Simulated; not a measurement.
The numbers below are computed, except where a source is named.
Q: Isoelectronic series with 22 electrons, all held in the configuration [Ar] 3d2 4s2, which need not be the ground one along the series. Level of theory: scalar-relativistic Kohn-Sham, r2SCAN, spin-polarised, spherical densities, finite nucleus; open shells are filled with parallel spins first (spin-orbit coupling, left out, can overturn this in heavy ions); meta-GGA in the generalised Kohn-Sham scheme; Fermi nuclear charge, rms radius of each element as measured or else 0.836 A^(1/3) + 0.57 fm (a radial shooting solver on a logarithmic mesh with Libxc functionals). Total energies (hartree) and orbital eigenvalues (Ry) (* marks an orbital that is empty in some or all of the ions):

ion    E (hartree)   3d down*    4s down      4s up      3d up    3p down
Ti      -853.77453   -0.20674   -0.31185   -0.35717   -0.36012   -2.84726
Zn8+   -1767.14217  -15.41690   -9.27207   -9.34180  -15.82285  -21.17494
Sr16+  -3034.29394  -45.73446  -26.92741  -27.03589  -46.36240  -54.68895
Pd24+  -4666.66780  -90.50456  -53.14125  -53.29013  -91.34951  -103.0324
Xe32+  -6680.53218  -149.6840  -88.16792  -88.35908  -150.7438  -166.4365
Sm40+   -9097.3630  -223.3329  -132.4196  -132.6557  -224.6061  -245.2792
Yb48+  -11945.1652  -311.5600  -186.4679  -186.7523  -313.0459  -340.0496
Pt56+  -15260.5701  -414.5089  -251.0829  -251.4200  -416.2068  -451.3441
Rn64+  -19091.5063  -532.3522  -327.2973  -327.6929  -534.2618  -579.8734
Pu72+  -23502.9389  -665.2864  -416.5253  -416.9869  -667.4080  -726.4717
No80+  -28586.1764  -813.5268  -520.7623  -521.3005  -815.8615  -892.1073
Ds88+  -34466.6860  -977.3094  -642.7976  -643.4278  -979.8594  -1077.907

Estimate the row of Og96+.

A: E (hartree) -41336.3550; 3d down* -1156.874; 4s down -786.8153; 4s up -787.5593; 3d up -1159.643; 3p down -1285.162.

Cost: 13 timed runs behind this needed 0.13 to 0.19 s of wall time each (median 0.15 s), on one thread (processor not recorded).
